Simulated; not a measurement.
Values are calculated unless marked as measured or tabulated.
All-electron atom: Fm4+ in [Xe] 4f14 5d10 5f(up 5.5, down 5.5) 6p6 6s(up 0.75, down 0.25) (fractional occupations, a model configuration). Code: a radial shooting solver on a logarithmic mesh with Libxc functionals. Model: scalar-relativistic Kohn-Sham, BLYP, spin-polarised, spherical densities, point nucleus.

Normalised radial functions P(r) = r R(r), r in bohr:

r	6s up	6s down
0.001865	0.1260	0.1260
0.002487	0.1400	0.1400
0.003317	0.1502	0.1501
0.00446	0.1524	0.1524
0.005948	0.1413	0.1413
0.007934	0.1110	0.1110
0.01067	0.0543	0.0543
0.01423	-0.0261	-0.0261
0.01898	-0.1208	-0.1208
0.02551	-0.2028	-0.2028
0.03403	-0.2194	-0.2193
0.04538	-0.1262	-0.1262
0.06102	0.0808	0.0807
0.08138	0.2785	0.2785
0.1085	0.2750	0.2749
0.1459	-0.0378	-0.0379
0.1946	-0.3899	-0.3898
0.2617	-0.3071	-0.3070
0.349	0.2572	0.2572
0.4655	0.6190	0.6188
0.6259	0.1566	0.1563
0.8347	-0.7011	-0.7012
1.113	-1.1031	-1.1023
1.497	-0.8395	-0.8395
1.996	-0.3802	-0.3813
2.663	-0.1004	-0.1011
3.58	-0.0130	-0.0131
4.775	-0.0007	-0.0008

6s up: eigenvalue -105.00 eV, 5 radial nodes at r = 0.0131, 0.0550, 0.142, 0.310, 0.660 bohr, <r> = 1.22 bohr, 90 % of the charge inside 1.73 bohr. 6s down: eigenvalue -104.60 eV, 5 radial nodes at r = 0.0131, 0.0550, 0.142, 0.310, 0.660 bohr, <r> = 1.22 bohr, 90 % of the charge inside 1.73 bohr.

The run behind this took 0.49 s of wall time on one thread (processor not recorded).
